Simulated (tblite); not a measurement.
Species: C6H8O3S2.
Geometry (GFN2-xTB, Å), atoms numbered from 1 in this order:
```
atom  x, y, z in Å
C1    -3.1492    1.6034   -0.2771
O2    -2.9616    0.2810    0.1759
C3    -1.7354   -0.2366    0.0606
C4    -1.3695   -1.4924    0.4605
C5    -0.0078   -1.7574    0.2177
C6     0.6446   -0.7154   -0.3597
S7     2.3501   -0.6206   -0.8262
C8     3.0079    0.6676    0.2690
O9     2.9597   -1.8761   -0.4922
O10    2.4401   -0.1514   -2.1798
S11   -0.3924    0.6370   -0.6336
H12   -2.5068    2.2991    0.2716
H13   -2.9298    1.6865   -1.3460
H14   -4.1947    1.8408   -0.0924
H15   -2.0576   -2.1853    0.9053
H16    0.4891   -2.6806    0.4516
H17    2.8132    0.3700    1.2910
H18    4.0731    0.7389    0.0884
H19    2.5172    1.6006    0.0230
```

Computed with GFN2-xTB (tblite): harmonic, unscaled wavenumbers at the GFN2-xTB geometry, gas phase. This tight-binding method is rough: wavenumbers can miss measured ones by several per cent, in bad cases by 10 to 20. One conformer, not necessarily the lowest.

Harmonic wavenumbers (cm⁻¹): 25.7, 62.5, 86.2, 94.0, 131.2, 162.0, 198.9, 212.3, 259.9, 276.8, 310.0, 357.6, 422.4, 455.9, 477.3, 496.3, 536.8, 586.0, 684.8, 708.3, 727.7, 786.7, 841.6, 848.4, 859.1, 963.9, 1025.6, 1077.5, 1119.4, 1122.3, 1128.4, 1163.9, 1214.0, 1262.1, 1269.1, 1337.5, 1398.6, 1421.4, 1432.6, 1452.0, 1462.7, 1481.9, 1558.5, 2941.9, 2956.6, 3039.9, 3063.2, 3081.5, 3086.8, 3146.9, 3159.3.

A = 2082, B = 501.7, C = 447.1 MHz; mass 191.991 u (most abundant isotopes); point group C1, symmetry number 1.

Question: Zero-point energy?

Answer: Half the sum of the wavenumbers: 28988 cm⁻¹ = 346.77 kJ/mol.

Question: What is S at 200 K and 1 bar for an ideal gas of classical rigid rotors and harmonic oscillators?

Answer: Translation 166.13, rotation 124.35, vibration 112.09: S = 402.6 J/(mol K).

Question: And Cp and H(200 K) − H(0)?

Answer: Cp = 145.92 J/(mol K), of which vibrations give 112.66 (their classical limit is 51 R = 424.0); H(200 K) − H(0) = 18.45 kJ/mol without the zero-point energy, 11.80 from vibrations.

Question: What must be added to the electronic energy to get the Gibbs energy at 200 K and 1 bar?

Answer: ZPE + [H(200 K) − H(0)] − T·S = 346.77 + 18.45 − 80.51 = 284.71 kJ/mol.

Question: Blend soft modes into free rotors: weight 1/[1 + (100 cm⁻¹/ν̃)⁴] for the oscillator and the rest for a rotor with moment μB/(μ + B), μ = h/(8π²ν), B = 10⁻⁴⁴ kg m². What vibrational entropy results?

Answer: 102.05 J/(mol K) in place of 112.09, which changes −T·S at 200 K by +2.01 kJ/mol.

Hindered rotation and anharmonicity are outside this model. Other conformers, if any are populated, would add a mixing term that is left out. The structure is chiral; the term R ln 2 for an equal mix with its mirror image is left out.

The GFN2-xTB harmonic vibrations run behind this (19 atoms in its input) took 4 s (wall time) on one thread of Intel Xeon at 2.5 GHz. The host was shared with other jobs.
